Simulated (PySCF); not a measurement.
Isomers of C3H13ClSi4, one GFN2-xTB conformer each. Single-point energies are computed at PBE0/pcSseg-1 (PySCF, gas phase, no added dispersion term), electronic only.

Question: Rank them by PBE0/pcSseg-1 energy, lowest first (kcal/mol).
A. `[CH2:1]=[C:2]([CH2:3][Cl:4])[SiH2:5][SiH:6]([SiH3:7])[SiH3:8]` with C1–C2–C3–Cl4 -125°, C1–C2–Si5–Si6 83°, C2–Si5–Si6–Si7 -146°
B. `[CH3:1][C@@H:2]1[SiH2:3][SiH2:4][Si@H:5]([CH2:6][Cl:7])[SiH2:8]1` with Si4–Si5–C6–Cl7 -55°, C1–C2–Si3–Si4 -80°, C2–Si3–Si4–Si5 -27°, Si3–Si4–Si5–C6 127°, Si4–Si5–Si8–C2 15°
C. `[CH3:1][C@@H:2]1[SiH2:3][SiH2:4][Si@@H:5]([CH2:6][Cl:7])[SiH2:8]1` with Si4–Si5–C6–Cl7 56°, C1–C2–Si3–Si4 -166°, C2–Si3–Si4–Si5 19°, Si3–Si4–Si5–C6 -113°, Si4–Si5–Si8–C2 -21°
D. `[Cl:1][CH2:2][CH2:3][CH:4]1[SiH2:5][SiH2:6][SiH2:7][SiH2:8]1` with Cl1–C2–C3–C4 61°, C2–C3–C4–Si5 61°, C3–C4–Si5–Si6 164°, C4–Si5–Si6–Si7 -17°, Si5–Si6–Si7–Si8 -2°, Si6–Si7–Si8–C4 22°
E. `[CH2:1]=[C:2]([CH3:3])[Si:4]([SiH3:5])([SiH3:6])[SiH2:7][Cl:8]` with C1–C2–Si4–Si5 119°, C2–Si4–Si7–Cl8 180°
F. `[CH2:1]=[CH:2][CH2:3][SiH2:4][Si:5]([SiH3:6])([SiH3:7])[Cl:8]` with C1–C2–C3–Si4 -106°, C2–C3–Si4–Si5 66°, C3–Si4–Si5–Si6 174°
G. `[SiH3:1][SiH2:2][SiH2:3][Si@@H:4]([Cl:5])[CH:6]1[CH2:7][CH2:8]1` with Si1–Si2–Si3–Si4 -59°, Si2–Si3–Si4–Cl5 -171°, Si3–Si4–C6–C7 139°
H. `[CH3:1][CH:2]([CH3:3])[Si:4]1([Cl:5])[SiH2:6][SiH2:7][SiH2:8]1` with C1–C2–Si4–Cl5 63°
I. `[SiH3:1][SiH:2]([SiH3:3])[SiH2:4][C@@H:5]1[CH2:6][C@@H:7]1[Cl:8]` with Si1–Si2–Si4–C5 173°, Si2–Si4–C5–C6 144°

Answer: H (0.0), E (23.0), G (23.1), F (23.9), C (26.1), B (26.8), D (30.0), A (56.2), I (58.1).

As drawn, the lowest has a four-membered ring, which the highest lacks; the highest has a three-membered ring, which the lowest lacks. Neighbours under 2.5 kcal/mol apart (C=C(C)[Si]([SiH3])([SiH3])[SiH2]Cl and [SiH3][SiH2][SiH2][Si@@H](Cl)C1CC1; [SiH3][SiH2][SiH2][Si@@H](Cl)C1CC1 and C=CC[SiH2][Si]([SiH3])([SiH3])Cl; C=CC[SiH2][Si]([SiH3])([SiH3])Cl and C[C@@H]1[SiH2][SiH2][Si@@H](CCl)[SiH2]1; C[C@@H]1[SiH2][SiH2][Si@@H](CCl)[SiH2]1 and C[C@@H]1[SiH2][SiH2][Si@H](CCl)[SiH2]1; others) can change places with a better method, another conformer or zero-point energy. C[C@@H]1[SiH2][SiH2][Si@@H](CCl)[SiH2]1 and C[C@@H]1[SiH2][SiH2][Si@H](CCl)[SiH2]1 are stereoisomers, 0.7 kcal/mol apart in the conformers taken. GFN2-xTB itself gives, in the same order: 1.2, 0.5, 0.0, 3.7, 24.3, 24.3, 19.0, 33.7, 28.0. GFN2-xTB puts [SiH3][SiH2][SiH2][Si@@H](Cl)C1CC1 lowest instead; measured from each level's own lowest isomer, the values differ by up to 30.1 kcal/mol ([SiH3][SiH]([SiH3])[SiH2][C@@H]1C[C@@H]1Cl: 28.0 against 58.1).

Q: Which frontier levels, dipoles and rotational constants go with these structures?

A: 
```json
{"SMILES": "CC(C)[Si]1(Cl)[SiH2][SiH2][SiH2]1", "HOMO (eV, PBE0/pcSseg-1)": "-7.43", "LUMO (eV)": "-1.83", "dipole (D)": "1.80", "A, B, C (MHz)": "1012, 624.0, 562.0"}
{"SMILES": "C=C(C)[Si]([SiH3])([SiH3])[SiH2]Cl", "HOMO (eV, PBE0/pcSseg-1)": "-7.59", "LUMO (eV)": "-1.04", "dipole (D)": "2.57", "A, B, C (MHz)": "933.1, 538.3, 520.9"}
{"SMILES": "[SiH3][SiH2][SiH2][Si@@H](Cl)C1CC1", "HOMO (eV, PBE0/pcSseg-1)": "-7.90", "LUMO (eV)": "-0.72", "dipole (D)": "1.98", "A, B, C (MHz)": "1098, 457.8, 371.4"}
{"SMILES": "C=CC[SiH2][Si]([SiH3])([SiH3])Cl", "HOMO (eV, PBE0/pcSseg-1)": "-7.12", "LUMO (eV)": "-1.24", "dipole (D)": "1.58", "A, B, C (MHz)": "989.0, 549.7, 519.2"}
{"SMILES": "C[C@@H]1[SiH2][SiH2][Si@@H](CCl)[SiH2]1", "HOMO (eV, PBE0/pcSseg-1)": "-7.79", "LUMO (eV)": "-1.09", "dipole (D)": "1.13", "A, B, C (MHz)": "1032, 646.3, 555.0"}
{"SMILES": "C[C@@H]1[SiH2][SiH2][Si@H](CCl)[SiH2]1", "HOMO (eV, PBE0/pcSseg-1)": "-7.77", "LUMO (eV)": "-1.13", "dipole (D)": "1.06", "A, B, C (MHz)": "1054, 644.9, 585.4"}
{"SMILES": "ClCCC1[SiH2][SiH2][SiH2][SiH2]1", "HOMO (eV, PBE0/pcSseg-1)": "-7.94", "LUMO (eV)": "-1.06", "dipole (D)": "1.49", "A, B, C (MHz)": "1394, 454.1, 393.0"}
{"SMILES": "C=C(CCl)[SiH2][SiH]([SiH3])[SiH3]", "HOMO (eV, PBE0/pcSseg-1)": "-7.77", "LUMO (eV)": "-0.92", "dipole (D)": "1.95", "A, B, C (MHz)": "1125, 486.5, 451.5"}
{"SMILES": "[SiH3][SiH]([SiH3])[SiH2][C@@H]1C[C@@H]1Cl", "HOMO (eV, PBE0/pcSseg-1)": "-7.89", "LUMO (eV)": "-0.35", "dipole (D)": "2.18", "A, B, C (MHz)": "1230, 509.1, 400.4"}
```

Cost: 9 timed runs behind this (PBE0/pcSseg-1 NMR shielding; inputs of 21 atoms) needed 38 to 81 s of wall time each (median 39 s), on one thread of Arm Neoverse V1 or Intel Xeon 6975P-C. The hosts were shared with other jobs, which can slow a run.
